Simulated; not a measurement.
Input and output for Ni(dadMe)Me2 (C₆H₁₄N₂Ni).

```yaml
crystal:
  periodic: [false, false, false]
  atoms:
    - {symbol: Ni, position_ang: [-0.417306, -0.420371, -0.028224]}
    - {symbol: N, position_ang: [1.523578, -0.277177, -0.036623]}
    - {symbol: C, position_ang: [2.477947, -1.362180, 0.057316]}
    - {symbol: C, position_ang: [1.967493, 0.958494, 0.054412]}
    - {symbol: C, position_ang: [0.951963, 1.974188, 0.003292]}
    - {symbol: N, position_ang: [-0.284206, 1.526387, 0.003041]}
    - {symbol: C, position_ang: [-1.370202, 2.474818, -0.126422]}
    - {symbol: H, position_ang: [2.214650, -2.014661, 0.914653]}
    - {symbol: H, position_ang: [3.522575, -1.003552, 0.180525]}
    - {symbol: H, position_ang: [2.415318, -1.999769, -0.847996]}
    - {symbol: H, position_ang: [3.041083, 1.199291, 0.172761]}
    - {symbol: H, position_ang: [1.195064, 3.052505, -0.045698]}
    - {symbol: H, position_ang: [-1.019204, 3.529175, -0.118674]}
    - {symbol: H, position_ang: [-1.913956, 2.284190, -1.075217]}
    - {symbol: H, position_ang: [-2.106728, 2.325001, 0.688169]}
    - {symbol: C, position_ang: [-2.295324, -0.472777, 0.369804]}
    - {symbol: H, position_ang: [-2.470711, 0.229270, 1.215479]}
    - {symbol: H, position_ang: [-2.716071, -1.460122, 0.642876]}
    - {symbol: H, position_ang: [-2.855009, -0.101736, -0.518768]}
    - {symbol: C, position_ang: [-0.477095, -2.315715, -0.333573]}
    - {symbol: H, position_ang: [0.301245, -2.566454, -1.087993]}
    - {symbol: H, position_ang: [-1.448374, -2.707219, -0.695580]}
    - {symbol: H, position_ang: [-0.236722, -2.851567, 0.612459]}
basis:
  gaussian: {orbitals: "6-31G*"}
magnetization: {spin_polarized: false, initial_magnetization: 2}
hamiltonian: {xc: {name: PBEsol}}
output: {forces: true}
```

```sh
$ dft run in.yaml --threads 4 --pin off --events-out ev --progress --plain --max-ram 9574MiB
```

Shortened log:

```
Functional definition: PBEsol
  name "PBEsol"
  cite "Perdew et al., Phys. Rev. Lett. 100, 136406 (2008) doi:10.1103/PhysRevLett.100.136406"
  cite "Perdew, Burke & Ernzerhof, Phys. Rev. Lett. 77, 3865 (1996) doi:10.1103/PhysRevLett.77.3865"
  parent pbesol
  exchange = pbesol_x
  correlation = pbesol_c
2341 factors; their error is unknown
mean field evaluation 1: about -50345.9125 eV, gradient 1.2e2 eV
mean field evaluation 2: about -50215.4595 eV, gradient 3.1e2 eV
mean field evaluation 4: about -50359.6148 eV, gradient 9.7e1 eV
mean field evaluation 8: about -50374.5052 eV, gradient 1.0e1 eV
mean field evaluation 16: about -50374.7349 eV, gradient 2.8e0 eV
mean field evaluation 32: about -50374.5614 eV, gradient 7.4e-6 eV
mean field evaluation 64: about -50374.5518 eV, gradient 1.4e0 eV
mean field evaluation 96: about -50374.4219 eV, gradient 3.7e0 eV
mean field evaluation 128: about -50357.1022 eV, gradient 3.2e1 eV
mean field -50374.56135175 eV, -1851.2309845726 hartree, gradient 7.4e-6 eV, S^2 2.000000; 10 other end points of the search recorded, 0 dependent functions left out
the calculation of the forces begins
reference -50374.56140063 eV, -1851.2309863692 hartree; 47, 45 occupied and 137, 139 virtual orbitals, 2341 factors
Total energy: -50374.56140063 eV, -1851.2309863692 hartree
Atom 0 at    -0.417306    -0.420371    -0.028224 Å, force     0.343612     0.360624    -0.055134 eV/Å
Atom 1 at     1.523578    -0.277177    -0.036623 Å, force    -0.811108    -2.037882     0.350319 eV/Å
Atom 2 at     2.477947    -1.362180     0.057316 Å, force    -0.298653    -0.036124    -0.026961 eV/Å
Atom 3 at     1.967493     0.958494     0.054412 Å, force    -0.471411     2.730869    -0.072936 eV/Å
Atom 4 at     0.951963     1.974188     0.003292 Å, force     2.665153    -0.396822     0.187212 eV/Å
Atom 5 at    -0.284206     1.526387     0.003041 Å, force    -1.948732    -0.869286    -0.355362 eV/Å
Atom 6 at    -1.370202     2.474818    -0.126422 Å, force     0.011684    -0.287913    -0.029022 eV/Å
Atom 7 at     2.214650    -2.014661     0.914653 Å, force     0.135641    -0.025451     0.004359 eV/Å
Atom 8 at     3.522575    -1.003552     0.180525 Å, force    -0.116112     0.002567    -0.029359 eV/Å
Atom 9 at     2.415318    -1.999769    -0.847996 Å, force     0.119393    -0.003043    -0.006008 eV/Å
Atom 10 at     3.041083     1.199291     0.172761 Å, force    -0.156122    -0.074344    -0.149000 eV/Å
Atom 11 at     1.195064     3.052505    -0.045698 Å, force    -0.076482    -0.155259     0.112432 eV/Å
Atom 12 at    -1.019204     3.529175    -0.118674 Å, force    -0.003635    -0.110375     0.030030 eV/Å
Atom 13 at    -1.913956     2.284190    -1.075217 Å, force    -0.032302     0.139938     0.010299 eV/Å
Atom 14 at    -2.106728     2.325001     0.688169 Å, force     0.007857     0.103752     0.023419 eV/Å
Atom 15 at    -2.295324    -0.472777     0.369804 Å, force     0.310753    -0.003626     0.144580 eV/Å
Atom 16 at    -2.470711     0.229270     1.215479 Å, force    -0.037190    -0.054847    -0.138960 eV/Å
Atom 17 at    -2.716071    -1.460122     0.642876 Å, force     0.153462     0.082623    -0.014512 eV/Å
Atom 18 at    -2.855009    -0.101736    -0.518768 Å, force     0.137873     0.046701     0.043344 eV/Å
Atom 19 at    -0.477095    -2.315715    -0.333573 Å, force    -0.026399     0.338653    -0.108782 eV/Å
Atom 20 at     0.301245    -2.566454    -1.087993 Å, force    -0.062966    -0.007297     0.116696 eV/Å
Atom 21 at    -1.448374    -2.707219    -0.695580 Å, force     0.093215     0.122013     0.013581 eV/Å
Atom 22 at    -0.236722    -2.851567     0.612459 Å, force     0.062469     0.134530    -0.050235 eV/Å
Dipole moment:     0.258243     0.275324     0.004095 e Å
```

Run time 17 s (4 threads of Intel Xeon 6975P-C on a shared host).

The 6-31G sets use Cartesian d functions.

With spin_polarized false and unpaired electrons the run is restricted open-shell.
